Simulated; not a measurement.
Results of a calculation; reference values are marked as such.
Species: Rf2+. Configuration: [Rn] 5f14 7s2.

Level of theory: Dirac Kohn-Sham, PBE, spin-unpolarised, spherical densities, point nucleus (a radial shooting solver on a logarithmic mesh with Libxc functionals).

Energy parts (eV):
total: -1055209.64
kinetic: 1416150.08
electron-nucleus: -2838168.23
Hartree: 383307.55
exchange-correlation: -16499.05

Orbitals (lengths in bohr, moments of r in powers of bohr; r(90%) holds 90 % of the orbital's charge):
| orbital | occ. | eigenvalue (eV) | <r^2> | r(90%) | <r> | <r^4> |
|---|---|---|---|---|---|---|
| 1s1/2 | 2 | -157803.7 | 0.0001798 | 0.0211 | 0.01119 | 9.753e-08 |
| 2s1/2 | 2 | -30972.59 | 0.002595 | 0.0738 | 0.04609 | 0.00001235 |
| 2p1/2 | 2 | -29949.09 | 0.001733 | 0.0632 | 0.03659 | 6.779e-06 |
| 2p3/2 | 4 | -22738.57 | 0.002888 | 0.0792 | 0.04864 | 0.00001647 |
| 3s1/2 | 2 | -8123.828 | 0.01696 | 0.180 | 0.1211 | 0.0004408 |
| 3p1/2 | 2 | -7665.075 | 0.01505 | 0.172 | 0.1129 | 0.0003658 |
| 3p3/2 | 4 | -5950.723 | 0.02106 | 0.202 | 0.1344 | 0.0006949 |
| 3d3/2 | 4 | -5273.826 | 0.01555 | 0.179 | 0.1151 | 0.0004256 |
| 3d5/2 | 6 | -4956.458 | 0.01710 | 0.187 | 0.1211 | 0.0005053 |
| 4s1/2 | 2 | -2226.891 | 0.07693 | 0.374 | 0.2607 | 0.008466 |
| 4p1/2 | 2 | -2014.311 | 0.07566 | 0.374 | 0.2574 | 0.008380 |
| 4p3/2 | 4 | -1540.777 | 0.1007 | 0.429 | 0.2977 | 0.01469 |
| 4d3/2 | 4 | -1219.257 | 0.09712 | 0.429 | 0.2904 | 0.01439 |
| 4d5/2 | 6 | -1137.613 | 0.1045 | 0.444 | 0.3016 | 0.01660 |
| 4f5/2 | 6 | -714.0642 | 0.09259 | 0.433 | 0.2827 | 0.01470 |
| 4f7/2 | 8 | -690.8674 | 0.09595 | 0.440 | 0.2880 | 0.01572 |
| 5s1/2 | 2 | -541.4161 | 0.3084 | 0.740 | 0.5250 | 0.1326 |
| 5p1/2 | 2 | -452.1186 | 0.3266 | 0.765 | 0.5390 | 0.1511 |
| 5p3/2 | 4 | -325.2929 | 0.4352 | 0.884 | 0.6225 | 0.2690 |
| 5d3/2 | 4 | -198.1691 | 0.5149 | 0.976 | 0.6733 | 0.3958 |
| 5d5/2 | 6 | -179.7208 | 0.5580 | 1.02 | 0.7010 | 0.4661 |
| 6s1/2 | 2 | -95.8065 | 1.450 | 1.62 | 1.139 | 3.010 |
| 6p1/2 | 2 | -68.1161 | 1.766 | 1.80 | 1.254 | 4.608 |
| 6p3/2 | 4 | -47.2626 | 2.583 | 2.19 | 1.515 | 9.984 |
| 5f5/2 | 6 | -37.4631 | 1.025 | 1.45 | 0.9248 | 2.051 |
| 5f7/2 | 8 | -34.4701 | 1.093 | 1.50 | 0.9533 | 2.370 |
| 7s1/2 | 2 | -20.3259 | 8.917 | 4.04 | 2.829 | 114.6 |

The highest occupied level is 7s1/2 at -20.326 eV. Summed over all electrons, <r^2> = 61.29 bohr^2, which gives a Langevin (diamagnetic) susceptibility term of -48.5 x 10^-6 cm^3/mol. For comparison, the ionisation energy in NIST's Atomic Spectra Database is 23.84 eV (theoretical). In exact Kohn-Sham theory the highest level is minus the ionisation energy, but local and semilocal functionals leave it too shallow, through self-interaction and a potential that decays too fast; potentials with the right tail come closer.

Timing: the calculation behind this needed 0.21 s of wall time on one thread (processor not recorded).
